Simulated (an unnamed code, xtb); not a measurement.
One start, two levels: Zn(Et)(OH), ligands placed rigidly round Zn1: bent 120, second arrangement.

```xyz
10

Zn     0.1704     0.0575    -1.6450
C      0.5736    -0.5660     0.2272
C     -0.6331    -0.5185     1.1565
H      1.3459     0.0997     0.6128
H      0.9869    -1.5713     0.2341
H     -1.4216    -1.1905     0.8244
H     -1.0422     0.4892     1.2308
H     -0.3322    -0.8281     2.1610
O      0.3594     1.7336    -2.0620
H     -0.0070     2.2945    -2.7397
```
Charge 0, spin multiplicity 1.

With GFN2-xTB (xtb) the first stationary point (minimum) lies 2.27 kcal/mol below the start; the intended bonds are there, in a shape that is bent, 141°; point group Cs.

### Question
What does PBE0/def2-TZVP, restricted (unnamed code) give from the same start?

### Answer
The same connectivity: the first stationary point (minimum) lies 19.2 kcal/mol below the start; the intended bonds are there, in a shape that is linear; point group C1.
Bonds (Å): Zn1–C2 1.935, Zn1–O9 1.782, C2–C3 1.527, C2–H4 1.095, C2–H5 1.095, C3–H6 1.093, C3–H7 1.093, C3–H8 1.095, O9–H10 0.958; angles (°): C2–Zn1–O9 175.9, Zn1–C2–C3 115.6, Zn1–C2–H4 107.1, Zn1–C2–H5 107.4, C3–C2–H4 110.3, C3–C2–H5 110.3, H4–C2–H5 105.7, C2–C3–H6 112.0, C2–C3–H7 112.0, C2–C3–H8 111.4, H6–C3–H7 107.0, H6–C3–H8 107.0, H7–C3–H8 107.0, Zn1–O9–H10 116.9.  Bonds are judged by distance (1.2 times the sum of covalent radii, 1.32 for bridging hydrogen, 1.5 where pieces are held stiffly; atoms across a flat four-ring of two O, N, S or halogen bridges, and doubly bridged s-block atoms, are not joined).
